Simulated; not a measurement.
Q: The table gives one normalised radial function P(r) = r R(r) of No in [Rn] 5f14 7s2 (r in bohr). Calculated with a radial shooting solver on a logarithmic mesh with Libxc functionals: scalar-relativistic Kohn-Sham, revPBE, spin-polarised, spherical densities, finite nucleus; Fermi nuclear charge, rms radius 5.9 fm (estimated from 0.836 A^(1/3) + 0.57 fm).

| r | P |
|---|---|
| 0.0006781 | 0.0018 |
| 0.0009413 | 0.0030 |
| 0.001296 | 0.0049 |
| 0.001785 | 0.0080 |
| 0.002458 | 0.0131 |
| 0.003413 | 0.0214 |
| 0.0047 | 0.0341 |
| 0.006472 | 0.0532 |
| 0.008913 | 0.0803 |
| 0.01237 | 0.1158 |
| 0.01704 | 0.1525 |
| 0.02347 | 0.1757 |
| 0.03232 | 0.1576 |
| 0.04486 | 0.0651 |
| 0.06178 | -0.0930 |
| 0.08508 | -0.2283 |
| 0.1172 | -0.1808 |
| 0.1626 | 0.1069 |
| 0.224 | 0.3315 |
| 0.3084 | 0.1121 |
| 0.4248 | -0.3739 |
| 0.5897 | -0.3980 |
| 0.812 | 0.2340 |
| 1.118 | 0.8360 |
| 1.54 | 0.8980 |
| 2.138 | 0.5600 |
| 2.944 | 0.2253 |
| 4.054 | 0.0565 |
| 5.583 | 0.0076 |
| 7.751 | 0.0004 |
| 10.67 | 0.0000 |

Which n and l does it have? It may be an empty orbital.

A: n = 6, l = 1: the number of nodes gives n - l - 1 = 4, the rise at small r (about r^(l+1), flatter next to the nucleus through relativity) gives l, and the extent must fit the shell. The curve is that of 6p. 6p: eigenvalue -25.614 eV, 4 radial nodes at r = 0.0517, 0.147, 0.332, 0.735 bohr, <r> = 1.56 bohr, 90 % of the charge inside 2.29 bohr.

The run behind this took 0.45 s of wall time on one thread (processor not recorded).
